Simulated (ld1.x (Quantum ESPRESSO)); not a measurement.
**Mn (Z = 25): TM pseudisation with PBEsol, scalar-relativistic reference atom.**

```json
{"Element": "manganese (Mn)", "Generator": "ld1.x (Quantum ESPRESSO) 7.5", "Type": "norm-conserving Troullier–Martins (Kleinman–Bylander form)", "Functional": "PBEsol", "Relativity": "scalar-relativistic", "Frozen core": "[Ne]", "Valence charge": "15", "Reference configuration": "3s2 3p6 3d5 4s1.5 4p0 (charge +0.5)", "Partial waves": "3s (bound): rc 1.20 bohr; 3p (bound): rc 1.40 bohr; 3d (bound): rc 1.75 bohr", "Local potential": "the d channel", "Core correction": "Bessel-smoothed model core, default radius (core density twice the valence density)"}
```

Occupied shells without a wave of their own: 4s. They enter only through the test configuration that unscreens the potential, and ld1.x also counts them in the model core charge.

**Question.** Estimate the cutoffs (Ry, on a coarse ladder) from which the occupation-weighted sum of valence levels, in a spherical-Bessel basis at the reference potential, stays within 10 and 1 mRy of its value at 400 Ry.

**Answer.** 100 Ry and 140 Ry.

**Question.** What does a ghost test show?

**Answer.** No extra level below or beside the all-electron valence levels (s, p, d, f tested).

**Question.** Tests: 3s2 3p6 3d5 4s2 4p0; 3s2 3p6 3d5 4s1 4p0; 3s2 3p6 3d5 4s0 4p0; 3s2 3p6 3d4 4s2 4p0; 3s2 3p6 3d5 4s0 4p1; 3s2 3p6 3d4 4s0 4p0; 3s2 3p6 3d6 4s0 4p0. Which has the largest error in its energy relative to the reference configuration, and how large is it?

**Answer.** 3s2 3p6 3d4 4s0 4p0, with -1568 meV (all-electron minus pseudo) on +53.05 eV.

ld1.x takes every shell without a wave as core, so the model core holds the 4s electrons as well and exchange and correlation see them twice. This cancels in the reference configuration, but the file is broken for other ones, and its errors say nothing about a proper core correction.

The calculation behind this needed 1.6 s of wall time on one thread (processor not recorded).
